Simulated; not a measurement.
`C[SiH2]CB(F)F` + `[AlH2][SH]` → `C[SiH2]C[S][AlH2]` + `FBF`  (substitution at a C–B bond)

Gas-phase electronic energies from the program, PBE0-D4/def2-TZVP geometries. CCSD(T)/CBS adds triple-zeta CCSD(T) − MP2 to the extrapolated MP2 energy (def2 sets, frozen cores). This one scheme is used for every species. Functionals use def2-TZVPP. Each species was taken in one conformer, which may not be the lowest.

| level | ΔE (kcal/mol) |
| --- | --- |
| PBE-D4 | 26.3 |
| ωB97X-V | 27.7 |
| ωB97M-V | 27.5 |
| PBE | 27.6 |

Question: What does CCSD(T)/CBS give? (Estimate.)

Answer: The calculation gave: +26.7 kcal/mol. The listed levels differ from it by -0.4, 1.0, 0.8, 0.9 kcal/mol.

Largest T1 diagnostic among the species: 0.013.

In def2-TZVPP, CCSD(T) changes the Hartree–Fock value by −4.2 kcal/mol (the triples alone add −1.1 kcal/mol) and MP2 changes it by −5.8 kcal/mol. The D4 term adds −2.2 kcal/mol with B3LYP and −1.2 kcal/mol with PBE0; it sums over pairs of atoms, weighted by their polarisabilities, and B3LYP, whose exchange is more repulsive, gets the larger term. From PBE to PBE0 (25 % exact exchange), in def2-TZVPP and without D4, ΔE moves by +0.8 kcal/mol.

B3LYP here is the variant with VWN-RPA as its local correlation; programs differ in this.

CCSD(T)/CBS has its own doubt, a few kJ/mol and more with outer-core shells, so smaller differences from it don't rank the levels.

Wall times of runs on species here (4 to 14 atoms): PBE0-D4/def2-TZVPP single point (4 runs), 0.6 to 6 s each on 2 to 4 threads, plus one NVIDIA H100 GPU for one of the runs; PBE0-D4/def2-TZVP vibrational analysis (2 runs), 14 to 32 s each on 2 threads. They ran on AMD EPYC 7R13 or Arm Neoverse V1 (where recorded). Some hosts and some GPUs were shared, so the times are rough. The program was a development build.
